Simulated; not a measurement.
Reactions of `CS[Si]N`.

Calculated with an electronic-structure code (gas phase, PBE0-D4/def2-TZVP geometries, no zero-point term in ΔE). CBS: MP2 limit from def2 TZ/QZ plus the TZ coupled-cluster correction, frozen cores. This one scheme is used for every species. def2 core potentials past Kr. For Cd outer-core shells are correlated without core-valence functions, which leaves a few kJ/mol of doubt a bond. One conformer a species, not always the lowest.

Problem. Order these by ΔE at CCSD(T)/CBS, lowest first. (An estimate is asked.)
A. `CS[Si]N` + `[NH2][Cd][OH]` → `C[O][Cd][NH2]` + `N[Si]S`
B. `CS[Si]N` + H₂O → `N[Si]O` + CH₃SH
C. `CS[Si]N` + CH₄ → `C[Si]N` + CH₃SH
D. `CS[Si]N` + `N[SiH2]F` → `CN[SiH2]F` + `N[Si]S`

Solution. B (-0.23 eV), D (+0.28 eV), A (+0.57 eV), C (+1.18 eV).

Largest T1 diagnostic: 0.016, for `C[O][Cd][NH2]`.

Wall-clock times of runs on species here: PBE0-D4/def2-TZVP vibrational analysis (11 runs), 0.8 s to 3.2 min each. They ran on 2 to 4 threads of various AMD EPYC, Arm Neoverse and Intel Xeon processors (where recorded). Some shared hosts; development build.
